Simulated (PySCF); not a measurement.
C3H7FGeO.
SMILES with atom numbers: `[CH3:1][C:2](=[O:3])[GeH2:4][CH2:5][F:6]` (hydrogens: H7, H8, H9 on C1; H10, H11 on Ge4; H12, H13 on C5)

The closed-shell SCF was solved with PySCF and density fitting under several settings on one GFN2-xTB geometry (grid level 2 and gas phase unless stated).

```
                                            settings  basis functions  SCF cycles      E (Eh)  HOMO (eV)  LUMO (eV)  dipole (D)
                                       PBE0/pcSseg-1              161          13  -2369.7405      -6.91      -1.09        1.72
                                   wB97X-D/def2-SVPD              200          13  -2370.0815      -8.81       0.65        1.87
X3LYP/6-31G, grid level 1, energy threshold 1e-06 Eh               86           8  -2369.9563      -6.52      -1.02        1.73
                                       B97-2/cc-pVDZ              132          13  -2370.9920      -6.42      -0.92        1.50
          PBE0/ANO-RCC-VDZP, IEF-PCM tetrahydrofuran              132          12  -2356.9001      -6.92      -1.01        2.24
```

**Question.** Estimate the row for these settings: PBE0/def2-SVP, energy threshold 1e-06 Eh.

**Answer.** 
| settings | basis functions | SCF cycles | E (Eh) | HOMO (eV) | LUMO (eV) | dipole (D) |
| --- | --- | --- | --- | --- | --- | --- |
| PBE0/def2-SVP, energy threshold 1e-06 Eh | 137 | 8 | -2369.5046 | -6.77 | -0.94 | 1.60 |

**Question.** Over all rows, what range does the HOMO–LUMO gap span?

**Answer.** From 5.50 eV to 9.46 eV.

**Question.** Compare two rows with the functional PBE0: PBE0/def2-SVP, energy threshold 1e-06 Eh and PBE0/pcSseg-1. Which energy is lower, and by how much?

**Answer.** PBE0/pcSseg-1 (161 functions) lies 0.2359 Eh or 148 kcal/mol below PBE0/def2-SVP, energy threshold 1e-06 Eh (137 functions).

wB97X-D ran without the empirical dispersion term, which would shift the total energy alone. Cycle counts include a coarse-grid stage where the run had one. ANO-RCC sets were contracted for a scalar-relativistic Hamiltonian, but ran non-relativistically here. The structure is a single GFN2-xTB conformer; no vibrational corrections.

The values belong to the conformer `[CH3:1][C:2](=[O:3])[GeH2:4][CH2:5][F:6]`: C1–C2–Ge4–C5 -80°, C2–Ge4–C5–F6 57°.

Wall-clock times with 13 atoms in the input: X3LYP/6-31G NMR shielding, 3.7 s; B97-2/cc-pVDZ NMR shielding, 12 s; PBE0/def2-SVP indirect spin-spin coupling, 13 s; PBE0/pcSseg-1 NMR shielding, 20 s; PBE0/ANO-RCC-VDZP NMR shielding, 24 s; TDDFT wB97X-D/def2-SVPD, 72 s. They ran on one thread of AMD EPYC 9R45 or Arm Neoverse N1 (where recorded). Each time covers all that its run computed. Some hosts were shared with other jobs, which can slow a run.
